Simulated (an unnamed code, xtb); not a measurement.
Stretching the Se3–H4 bond in FHMgSe (SMILES [F][Mg][SeH]) (multiplicity 1 held, fragments rigid). Energies count from the point at 1.475 Å.
Geometry at that point (charge 0, multiplicity 1):
```xyz
4

Mg     0.5347    -1.0479     0.3436
F      1.2991    -2.5474     0.8409
Se    -0.5067     1.0061    -0.3739
H     -0.8817     1.2936     1.0230
```

| level | energy at R = 4.719 Å (kcal/mol) | cost |
|---|---|---|
| GFN2-xTB | 81.34 | - |
| R-HF/def2-TZVPP | 169.04 | - |
| U-HF/def2-TZVPP | 57.94 | - |
| R-PBE/def2-TZVPP | 115.21 | ×1 |
| U-PBE/def2-TZVPP | 83.64 | - |
| R-r2SCAN/def2-TZVPP | 124.18 | ×3 |
| U-r2SCAN/def2-TZVPP | 83.83 | - |
| R-B3LYP/def2-TZVPP | 125.02 | ×0.7 |
| U-B3LYP/def2-TZVPP | 83.23 | - |
| R-wB97X-V/def2-TZVPP | 157.54 | ×3 |
| U-wB97X-V/def2-TZVPP | 83.78 | - |
| R-MP2/def2-TZVPP | 105.74 | - |
| U-MP2/def2-TZVPP | 81.95 | - |
| R-SCS-MP2/def2-TZVPP | 92.59 | - |
| U-SCS-MP2/def2-TZVPP | 82.66 | - |
| R-CCSD/def2-TZVPP | 95.42 | - |
| U-CCSD/def2-TZVPP | 81.85 | - |
| R-CCSD(T)/def2-TZVPP | 73.64 | ×5 |
| U-CCSD(T)/def2-TZVPP | 83.04 | - |
| CASSCF(4,3)/def2-TZVPP | 71.39 | - |
| SC-NEVPT2 on CASSCF(4,3)/def2-TZVPP | 79.90 | - |
| FIC-NEVPT4(SD) on CASSCF(4,3)/def2-TZVPP | 82.17 | - |
| FIC-MRCISD on CASSCF(4,3)/def2-TZVPP | 80.86 | - |
| FIC-MRCISD+Q on CASSCF(4,3)/def2-TZVPP | 82.52 | - |

The rows run from 57.94 (U-HF/def2-TZVPP) to 169.04 kcal/mol (R-HF/def2-TZVPP). In def2-TZVPP the value moves R-HF 169.04, R-MP2 105.74, R-CCSD 95.42, R-CCSD(T) 73.64, a shift of -95.40 from R-HF to R-CCSD(T). At this long bond restricted coupled cluster fails: R-CCSD ends too high and R-CCSD(T) too low (FIC-MRCISD+Q gives 82.52, U-CCSD(T) 83.04), so neither value is the bond's true energy. The 4 U-functionals in def2-TZVPP without D3 or D4 span 0.59, from U-B3LYP to U-r2SCAN.

Restricted levels (R-, RO-) in cc, def2 and unpolarised 6-31G sets keep to the state of the molecule at rest. U- levels take the lowest unrestricted solution at each point, which mixes spins at long bonds. Active spaces are followed from a long bond inwards. Levels need not reach the same state.

Frozen-core correlation. Filled d and f shells under p-block atoms count as core.

Doubts at one or more of the structures used: a restricted determinant that unrestricted orbitals would lower (R-HF/def2-TZVPP, R-PBE/def2-TZVPP, R-r2SCAN/def2-TZVPP, R-B3LYP/def2-TZVPP, R-wB97X-V/def2-TZVPP, R-MP2/def2-TZVPP, R-SCS-MP2/def2-TZVPP, R-CCSD/def2-TZVPP, R-CCSD(T)/def2-TZVPP); a spin-contaminated determinant (U-HF/def2-TZVPP, U-PBE/def2-TZVPP, U-r2SCAN/def2-TZVPP, U-B3LYP/def2-TZVPP, U-wB97X-V/def2-TZVPP, U-MP2/def2-TZVPP, U-SCS-MP2/def2-TZVPP, U-CCSD/def2-TZVPP, U-CCSD(T)/def2-TZVPP); other coupled-cluster roots lie near (R-CCSD/def2-TZVPP, R-CCSD(T)/def2-TZVPP); active orbitals that take no part (CASSCF(4,3)/def2-TZVPP, SC-NEVPT2 on CASSCF(4,3)/def2-TZVPP, FIC-NEVPT4(SD) on CASSCF(4,3)/def2-TZVPP, FIC-MRCISD on CASSCF(4,3)/def2-TZVPP, FIC-MRCISD+Q on CASSCF(4,3)/def2-TZVPP).

The values were computed with the unnamed code with Gaussian orbitals; xtb for the GFN methods.  The GFN methods have no spin term and hold the electronic entropy of 300 K.

Costs are rough ratios of core time to R-PBE/def2-TZVPP (about 3 s over the structures, on one shared machine); a dash marks a level with no comparable run of its own.
